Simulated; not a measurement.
Species: Ra+. Configuration: [Rn] 7s0.75 6d0.25 (fractional occupations, a model configuration).

Method: scalar-relativistic Kohn-Sham, exchange-only LDA, spin-polarised, spherical densities, point nucleus; open shells are filled with parallel spins first (spin-orbit coupling, left out, can overturn this in heavy ions); computed with a radial shooting solver on a logarithmic mesh with Libxc functionals.

Energy parts (hartree):
part                   energy
total             -24952.0768
kinetic            28870.9308
electron-nucleus  -62788.9832
Hartree             9380.1082
exchange            -414.1326

Orbitals (lengths in bohr, moments of r in powers of bohr; <r^-3> diverges for s and p1/2):
| orbital | occ. | eigenvalue (hartree) | <r^-3> |
|---|---|---|---|
| 1s up | 1 | -3828.087 | - |
| 1s down | 1 | -3828.086 | - |
| 2s up | 1 | -703.6514 | - |
| 2s down | 1 | -703.6513 | - |
| 2p up | 3 | -592.8534 | 39410 |
| 2p down | 3 | -592.8533 | 39410 |
| 3s up | 1 | -174.6244 | - |
| 3s down | 1 | -174.6243 | - |
| 3p up | 3 | -143.5178 | 9391 |
| 3p down | 3 | -143.5177 | 9391 |
| 3d up | 5 | -114.6999 | 1084 |
| 3d down | 5 | -114.6998 | 1084 |
| 4s up | 1 | -42.90933 | - |
| 4s down | 1 | -42.90916 | - |
| 4p up | 3 | -32.73497 | 2409 |
| 4p down | 3 | -32.73479 | 2409 |
| 4d up | 5 | -21.88853 | 250.5 |
| 4d down | 5 | -21.88832 | 250.5 |
| 4f up | 7 | -10.15669 | 54.32 |
| 4f down | 7 | -10.15647 | 54.32 |
| 5s up | 1 | -9.05354 | - |
| 5s down | 1 | -9.05304 | - |
| 5p up | 3 | -6.00657 | 530.5 |
| 5p down | 3 | -6.00597 | 530.6 |
| 5d up | 5 | -2.68862 | 42.44 |
| 5d down | 5 | -2.68781 | 42.45 |
| 6s up | 1 | -1.44431 | - |
| 6s down | 1 | -1.44136 | - |
| 6p up | 3 | -0.76934 | 74.60 |
| 6p down | 3 | -0.76079 | 76.32 |
| 7s up | 0.75 | -0.27428 | - |
| 7s down | 0 | -0.22470 | - |
| 6d up | 0.25 | -0.20503 | 2.195 |
| 6d down | 0 | -0.16778 | 2.642 |

The highest occupied level is 6d up at -5.579 eV. The configuration is held as typed, so some empty levels lie below it. The density falls to 0.001 e/bohr^3 at r = 4.73 bohr. Spin moment in Bohr magnetons: 1.

The calculation behind this took 0.44 s (wall time) on one thread (processor not recorded).
